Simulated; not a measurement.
Basis sets compared for cis-Ni(SCN)2(PH3)2 (C2H6N2NiP2S2). The state is a singlet with charge 0. Geometry PBE-D4/def2-SVP. The program on 4 threads of Intel Xeon Platinum 8259CL on a shared host; times are rough, and most runs start from earlier orbitals.

Cartesian coordinates in Å:
```
Ni -0.3538 -0.1567 0.1274
S -2.0925 0.6826 1.3207
C -2.5336 1.3258 -0.1764
N -2.8193 1.7983 -1.2245
S -1.3269 -2.1964 -0.0836
C -0.3068 -2.5801 1.2055
N 0.4339 -2.8490 2.0900
P 1.0849 -0.9324 -1.2648
H 2.2520 -0.1781 -1.6372
H 0.6109 -1.2478 -2.5750
H 1.7090 -2.1679 -0.9140
P 0.6193 1.6853 0.6472
H -0.0795 2.8884 0.3259
H 1.9170 2.0219 0.1255
H 0.8856 1.9061 2.0332
```

The 6-31G sets use Cartesian d functions. B3LYP takes the VWN-RPA correlation.

Binding counts from free atoms (Ni triplet, S triplet, C triplet, N quartet, P quartet, H doublet) in the same basis, without a counterpoise term.

```
                            level  functions  energy (Eh)  HOMO (eV)  LUMO (eV)  binding per atom (eV)  wall time
                  PBE-D4/def2-SVP        189   -3174.8836      -5.57      -3.92                   3.79      5.5 s
                 PBE-D4/def2-TZVP        353   -3175.8474      -5.79      -4.18                   3.76      9.5 s
r2SCAN-D4/def2-TZVP (with forces)        353   -3176.7114      -6.00      -4.13                   3.60       21 s
                   B3LYP-D4/6-31G        129   -3176.3594      -6.41      -2.85                   3.16      6.5 s
               B3LYP-D4/def2-TZVP        353   -3177.0555      -6.61      -3.41                   3.56       23 s
                 PBE0-D4/def2-SVP        189   -3174.9705      -6.65      -2.88                   3.56      9.5 s
  PBE0-D4/def2-TZVP (with forces)        353   -3175.9181      -6.82      -3.17                   3.55       36 s
```

(1) Estimate the rows for PBE-D4/def2-TZVPD, r2SCAN-D4/def2-TZVPD, PBE0-D4/def2-TZVPD.

Answers

(1) 
| level | functions | energy (Eh) | HOMO (eV) | LUMO (eV) | binding per atom (eV) | wall time |
| --- | --- | --- | --- | --- | --- | --- |
| PBE-D4/def2-TZVPD | 428 | -3175.8507 | -5.84 | -4.22 | 3.76 | 17 s |
| r2SCAN-D4/def2-TZVPD | 428 | -3176.7139 | -6.02 | -4.15 | 3.60 | 27 s |
| PBE0-D4/def2-TZVPD | 428 | -3175.9207 | -6.85 | -3.21 | 3.55 | 40 s |
